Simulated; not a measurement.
Spin states of Si(Me)2, started from a rough parent molecule geometry. Each multiplicity (1, 3, 5) was relaxed separately from this start (or a copy with other small noise):

```xyz
9

Si    -0.0194     0.0159     1.2787
C      0.5657     1.3373     0.0444
H      0.0988     2.2721     0.2158
H      0.4308     1.1044    -1.0328
H      1.6920     1.5071     0.1389
C     -0.5939    -1.3487     0.0336
H      0.2435    -1.7962    -0.4291
H     -1.2333    -0.9686    -0.7685
H     -1.1842    -2.1233     0.5191
```

Charge 0. Energies are electronic, without zero-point terms. Only these multiplicities were tried. The multiplicity alone is fixed; the spatial state is the one that the search reached.

Give the order of the spin states from PBE0/def2-TZVP (unrestricted).

Singlet < triplet < quintet. The singlet lies lowest; the triplet follows 21.0 kcal/mol above it.

```json
[
 {"state": "singlet", "ΔE (kcal/mol)": "0.0", "<S²>": "0.00", "point group": "C2", "bonding": "same bonds, bent, 98°", "Hessian": "minimum"},
 {"state": "triplet", "ΔE (kcal/mol)": "21.0", "<S²>": "2.00", "point group": "C2v", "bonding": "same bonds, bent, 119°", "Hessian": "minimum"},
 {"state": "quintet", "ΔE (kcal/mol)": "114.0", "<S²>": "6.01", "point group": "Cs", "bonding": "complex of CH3Si + CH3 (closest contact H···H 2.7 Å), C[Si].[CH3]", "Hessian": "minimum of the loosely bound pieces"}
]
```

- singlet: distances Si1–C2 1.897 Å, Si1–C6 1.897 Å; angles at Si1 98°.
- triplet: distances Si1–C2 1.888 Å, Si1–C6 1.888 Å; angles at Si1 119°.
- quintet: distances Si1–C2 1.948 Å.

quintet: Which piece holds the spin is not read from the run.
quintet: Distances between the pieces and their soft modes are only loosely converged.
